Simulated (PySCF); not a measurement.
Th⁷³⁺: ionisation energy

Th⁷³⁺ [Ne] 3s2 3p5 (2P) → Th⁷⁴⁺ [Ne] 3s2 3p4 (3P), as a difference of total energies. All numbers are calculated (PySCF 2.14, scalar relativity by spin-free X2C-1e, in an even-tempered Gaussian basis (17 s from 24 bohr⁻², ratio 2.5; 13 p from 31 bohr⁻², ratio 2.5; 4 d from 120 bohr⁻², ratio 2.7; 4 f from 190 bohr⁻², ratio 2.7)). Correlated levels: outer shells: 1s2 frozen; virtual orbitals above 40 to 60 times the deepest correlated orbital energy dropped. The calculations carry no spin-orbit coupling.

| method | ionisation energy (eV) |
| --- | --- |
| UHF | 9644.4 |
| MP2 (outer shells) | 9645.8 |
| SCS-MP2 (outer shells) | 9645.7 |
| CCSD (outer shells) | 9645.8 |
| CCSD(T) (outer shells) | 9645.8 |

Spin-orbit coupling is strong in these open shells (close to jj coupling). The scalar numbers leave it out and a first-order estimate fails, so it can dominate the gap to the real levels.

Breit and QED terms and the two-electron picture change are absent.

For comparison: 9370 ± 90 eV (theoretical estimate listed by NIST; NIST Atomic Spectra Database, ionization energies).
